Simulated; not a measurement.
Reactions of `OB(F)O[SiH3]`.

Program: an electronic-structure code. Geometries: PBE0-D4/def2-TZVP. ΔE: electronic, gas phase. CBS: MP2 limit from def2 TZ/QZ plus the TZ coupled-cluster correction, frozen cores. This one scheme is used for every species, atoms too. DFT in def2-TZVPP. No spin–orbit coupling; open shells (•) take unrestricted orbitals. Spin–orbit coupling would lower the free atoms: a little for B, F, O, Si. One conformer a species, not always the lowest.

```csv
reaction,B2PLYP (kJ/mol),r2SCAN-D4 (kJ/mol),ωB97X-V (kJ/mol),PBE-D4 (kJ/mol)
`OB(F)O[SiH3]` → `O[SiH2]OBF`,16,20,19,21
`OB(F)O[SiH3]` + `[SiH3]S` → `OB(F)S[SiH3]` + `O[SiH3]`,72,67,68,58
`OB(F)O[SiH3]` + `S[SiH]1CO1` → `[SiH3]S[SiH]1CO1` + `OB(O)F`,32,23,28,12
`OB(F)O[SiH3]` + H₂O → `OB(O)O[SiH3]` + H–F,18,18,17,15
`OB(F)O[SiH3]` → `BO[SiH](O)F`,15,20,18,27
`OB(F)O[SiH3]` → `B[Si](O)(O)F`,182,181,175,178
`OB(F)O[SiH3]` + `O[SiH3]` → `OB(O[SiH3])O[SiH3]` + H–F,31,28,26,24
`OB(F)O[SiH3]` + H₂ → `OBF` + `O[SiH3]`,104,112,105,101
`OB(F)O[SiH3]` → B• + F• + 4 H• + 2 O• + Si•,3639,3682,3673,3703
`OB(F)O[SiH3]` + `[SiH3]B[SiH3]` → `[SiH3]B[SiH2][SiH3]` + `OB(O)F`,80,63,75,44
```

(1) Give the CCSD(T)/CBS values in the same order. (Estimate.)

Largest T1 diagnostic: 0.015, for `[SiH3]B[SiH2][SiH3]`.

Results:

(1) The calculation gave: 16, 69, 26, 15, 10, 171, 20, 107, 3676, 74 kJ/mol.

Wall times of runs on species here (2 to 13 atoms): PBE-D4/def2-TZVPP single point (18 runs), 0.1 to 5.5 s each on 2 to 4 threads, plus one NVIDIA H100 GPU for one of the runs; PBE0-D4/def2-TZVP vibrational analysis (14 runs), 0.15 s to 4.2 min each on 2 to 4 threads. They ran on various AMD EPYC, Arm Neoverse and Intel Xeon processors (where recorded). Some hosts and some GPUs were shared with other jobs. The program was a development build.
